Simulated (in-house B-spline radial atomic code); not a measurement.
Successive ionisation energies of livermorium; each step leads to the configuration of the next row (after the last: [Kr] 4d6). NIST's values go from ground level to ground level; the uncertainty of those that are theory runs from under 0.1 % in few-electron ions to several per cent in heavy many-electron ones. Computed with a radial B-spline atomic code at the basis-set limit: non-relativistic Hartree-Fock, average of the configuration, point nuclei.

For ions that NIST doesn't list, the configuration is carried over from the isoelectronic series.

This level leaves out relativity, spin-orbit splitting included, which matters for heavy ions.

```
  ion   configuration  ionisation energy (eV)  highest orbital  largest mean radius (bohr)
Lv57+  [Kr] 4d10 4f13                  3638.5               4f                     0.26383
Lv58+  [Kr] 4d10 4f12                  3737.3               4f                     0.26289
Lv59+  [Kr] 4d10 4f11                       ?                ?                           ?
Lv60+  [Kr] 4d10 4f10                  3937.8               4f                     0.26103
Lv61+   [Kr] 4d10 4f9                  4039.6               4f                      0.2601
Lv62+   [Kr] 4d10 4f8                  4142.3               4f                     0.25918
Lv63+   [Kr] 4d10 4f7                  4246.0               4f                     0.25825
Lv64+   [Kr] 4d10 4f6                       ?                ?                           ?
Lv65+   [Kr] 4d10 4f5                  4456.2               4f                     0.25641
Lv66+   [Kr] 4d10 4f4                  4562.8               4f                      0.2555
Lv67+   [Kr] 4d10 4f3                  4670.3               4f                     0.25459
Lv68+   [Kr] 4d10 4f2                  4778.7               4f                     0.25368
Lv69+   [Kr] 4d10 4f1                  4888.2               4f                     0.25277
Lv70+       [Kr] 4d10                  5394.5               4d                     0.25187
Lv71+        [Kr] 4d9                  5492.5               4d                     0.25114
Lv72+        [Kr] 4d8                       ?                ?                           ?
Lv73+        [Kr] 4d7                  5690.3               4d                     0.24969
```

Question: Fill in the row of Lv59+.

Answer: ionisation energy (eV): 3837.1; highest orbital: 4f; largest mean radius (bohr): 0.26196.

Question: Fill in the row of Lv64+.

Answer: ionisation energy (eV): 4350.6; highest orbital: 4f; largest mean radius (bohr): 0.25733.

Question: Fill in the row of Lv72+.

Answer: ionisation energy (eV): 5591.1; highest orbital: 4d; largest mean radius (bohr): 0.25041.

Time and hardware: 18 timed runs behind this took 0.05 to 0.09 s of wall time each (median 0.08 s), on one thread (processor not recorded).
